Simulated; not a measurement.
H3AlF2S (SMILES S.[F][AlH][F]), singlet, at a GFN2-xTB geometry (such geometries of metal compounds can be far from the true shape), with bond 7-5 at 1.4 times its length; SC-NEVPT2/6-31G, CASSCF(6,4).

The input:
Input:
```yaml
crystal:
  periodic: [false, false, false]
  atoms:
    - {symbol: Al, position_ang: [0.29922860, -0.60796608, -0.63577221]}
    - {symbol: H, position_ang: [-0.21292429, -2.01569353, -0.68616340]}
    - {symbol: F, position_ang: [1.73886423, -0.31984824, 0.13833407]}
    - {symbol: F, position_ang: [-0.22745307, 0.49634329, -1.74985287]}
    - {symbol: S, position_ang: [-1.03939231, 0.40243854, 1.27979488]}
    - {symbol: H, position_ang: [-0.00541031, 0.28326310, 2.11070851]}
    - {symbol: H, position_ang: [-0.48592799, 2.09094925, 0.70250464]}
basis:
  gaussian:
    orbitals: 6-31G
magnetization: {spin_polarized: false}
correlation: {method: sc_nevpt2, electrons: all, active_space: {window: {electrons: 6, orbitals: 4}}}
```

What the program printed (banner, timings and long lists left out):

```
Functional definition: HF
532 factors; integrals over basis functions are off by at most 2.8e-4 eV
mean field evaluation 1: about -22854.6855 eV, gradient 4.0e1 eV
mean field evaluation 2: about -22854.6936 eV, gradient 4.0e1 eV
mean field evaluation 4: about -22857.8541 eV, gradient 1.8e0 eV
mean field evaluation 8: about -22857.8774 eV, gradient 1.5e-1 eV
mean field -22857.87762563 eV, -840.0115091159 hartree, gradient 2.4e-6 eV, S^2 0.000000; 0 other end points of the search recorded, 0 dependent functions left out; unrestricted orbitals would lower it
reference -22857.87762563 eV, -840.0115091159 hartree; 25, 25 occupied and 25, 25 virtual orbitals, 532 factors
state -22858.90900223 eV, -840.0494115069 hartree
state -22858.90900223 eV, -840.0494115069 hartree; corrected -22867.97556402 eV, -840.3826015071 hartree
Total energy: -22867.97556402 eV, -840.3826015071 hartree
```
